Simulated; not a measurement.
Isolated molecules relaxed with PBE0-D4/def2-TZVP; ΔE leaves out vibrations. CCSD(T)/CBS is the MP2 limit (def2-TZVPP, def2-QZVPP) plus CCSD(T) − MP2 in def2-TZVPP, frozen cores. This one scheme is used for every species. Functionals use def2-TZVPP. B3LYP here is the variant with VWN-RPA as its local correlation; programs differ in this. Each species was taken in one conformer, which may not be the lowest.

`BB(C)C` + `NB(F)S` → `CNB(F)S` + `BBC`  (substitution at a C–B bond)

```csv
level,ΔE (kJ/mol),difference from CCSD(T)/CBS
PBE-D4,77.2,-1.4
PBE0-D4,78.2,-0.4
B3LYP-D4,75.0,-3.6
ωB97M-V,78.6,0.0
PBE,76.5,-2.1
r2SCAN,80.2,1.6
PBE0,77.5,-1.1
HF/def2-TZVPP,69.7,-8.9
MP2/def2-TZVPP,81.3,2.7
SCS-MP2/def2-TZVPP,75.7,-2.9
CCSD(T)/def2-TZVPP,77.1,-1.5
HF/def2-QZVPP,69.6,-9.0
MP2/def2-QZVPP,82.1,3.5
SCS-MP2/def2-QZVPP,76.7,-1.9
HF/CBS(def2),69.6,-9.0
MP2/CBS(def2),82.8,4.2
CCSD(T)/CBS,78.6,0
```

Largest T1 diagnostic among the species: 0.012.

In def2-TZVPP, CCSD(T) changes the Hartree–Fock value by +7.4 kJ/mol (the triples alone add +0.6 kJ/mol) and MP2 changes it by +11.6 kJ/mol.

CCSD(T)/CBS has its own doubt, a few kJ/mol and more with outer-core shells, so smaller differences from it don't rank the levels.

Wall times of runs on species here (7 to 12 atoms): PBE0-D4/def2-TZVPP single point (4 runs), 1.8 to 2.7 s each on 2 to 4 threads; PBE0-D4/def2-TZVP vibrational analysis (2 runs), 63 s to 2.4 min each on 2 threads. They ran on various AMD EPYC, Arm Neoverse and Intel Xeon processors. The hosts were shared, and the program was a development build.
